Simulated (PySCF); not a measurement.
Lr⁶⁰⁺: ionisation energy

Lr⁶⁰⁺ [Kr] 4d7 (4F) → Lr⁶¹⁺ [Kr] 4d6 (5D), as a difference of total energies. Calculation: PySCF 2.14, in an uncontracted even-tempered set (18 s from 9.2 bohr⁻², ratio 2.5; 14 p from 12 bohr⁻², ratio 2.5; 8 d from 12 bohr⁻², ratio 2.5; 4 f from 55 bohr⁻², ratio 2.7; 3 g from 82 bohr⁻², ratio 2.7); the spin-free X2C one-electron Hamiltonian (Gaussian nucleus). The calculations carry no spin-orbit coupling.

```json
{"method": "UHF", "ionisation energy (eV)": "4031.8"}
{"method": "B97-3", "ionisation energy (eV)": "4034.7"}
{"method": "M06", "ionisation energy (eV)": "4033.4"}
```

Spin-orbit coupling is strong in these open shells (close to jj coupling). The scalar numbers leave it out and a first-order estimate fails, so it can dominate the gap to the real levels.

Breit and QED terms and the two-electron picture change are absent.

For comparison: 3996 ± 10 eV (theoretical estimate listed by NIST; NIST Atomic Spectra Database, ionization energies).
